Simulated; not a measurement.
Np37+, 56 electrons, occupied as [Kr] 4d10 4f10.

All-electron calculation, scalar-relativistic Kohn-Sham, PBE, spin-unpolarised, spherical densities, point nucleus. Program: a radial shooting solver on a logarithmic mesh with Libxc functionals.

Energy parts (eV):
part                       energy
total                  -762914.69
kinetic                 905970.35
electron-nucleus      -1862285.23
Hartree                 205063.67
exchange-correlation    -11663.48

Orbitals (lengths in bohr, moments of r in powers of bohr; r(max) is where P^2 peaks; r(90%) holds 90 % of the orbital's charge):
\begin{tabular}{lrrrrr}
orbital & occ. & eigenvalue (eV) & <r^2> & r(max) & r(90%) \\ \hline
1s & 2 & -120561.5 & 0.0002532 & 0.007952 & 0.0249 \\
2s & 2 & -23703.45 & 0.003778 & 0.04744 & 0.0880 \\
2p & 6 & -19830.03 & 0.003402 & 0.04070 & 0.0862 \\
3s & 2 & -6964.306 & 0.02409 & 0.1342 & 0.213 \\
3p & 6 & -5890.568 & 0.02592 & 0.1373 & 0.223 \\
3d & 10 & -4984.256 & 0.02155 & 0.1122 & 0.210 \\
4s & 2 & -2672.377 & 0.1064 & 0.2955 & 0.438 \\
4p & 6 & -2310.062 & 0.1221 & 0.3148 & 0.471 \\
4d & 10 & -1959.072 & 0.1281 & 0.3148 & 0.490 \\
4f & 10 & -1601.845 & 0.1158 & 0.2669 & 0.481 \\
5s & 0 & -1366.792 & 0.3615 & 0.5699 & 0.791 \\
5p & 0 & -1223.881 & 0.4164 & 0.6138 & 0.851 \\
\end{tabular}

The highest occupied level is 4f at -1601.8 eV. The density falls to 0.001 e/bohr^3 at r = 1.03 bohr.

Timing: the calculation behind this needed 0.12 s of wall time on one thread (processor not recorded).
